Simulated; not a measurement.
Values are calculated unless marked as measured or tabulated.
Fl, configuration [Rn] 5f14 6d9 7s2 7p2 6f1 (a chosen configuration; the ground configuration is not known). Level of theory: scalar-relativistic Kohn-Sham, RPBE, spin-unpolarised, spherical densities, finite nucleus; Fermi nuclear charge, rms radius 6.1 fm (estimated from 0.836 A^(1/3) + 0.57 fm) (a radial shooting solver on a logarithmic mesh with Libxc functionals).

Normalised radial functions P(r) = r R(r), r in bohr:

r	7s
0.0004402	0.0447
0.0006361	0.0538
0.0009264	0.0636
0.001338	0.0730
0.001934	0.0805
0.002794	0.0834
0.00407	0.0772
0.00588	0.0569
0.008496	0.0179
0.01237	-0.0395
0.01788	-0.0960
0.02583	-0.1142
0.03732	-0.0486
0.05436	0.0920
0.07853	0.1578
0.1135	-0.0065
0.1653	-0.2150
0.2388	-0.0161
0.345	0.2965
0.4985	-0.0295
0.726	-0.4394
1.049	0.0287
1.516	0.7202
2.207	0.7568
3.189	0.3633
4.608	0.0835
6.658	0.0079
9.697	0.0002
14.01	0.0000
20.24	0.0000
29.48	0.0000
42.6	0.0000

7s: eigenvalue -23.004 eV, 6 radial nodes at r = 0.00965, 0.0430, 0.112, 0.242, 0.489, 1.03 bohr, <r> = 2.08 bohr, 90 % of the charge inside 2.98 bohr.

Run time: the run behind this took 0.34 s on one thread (processor not recorded).
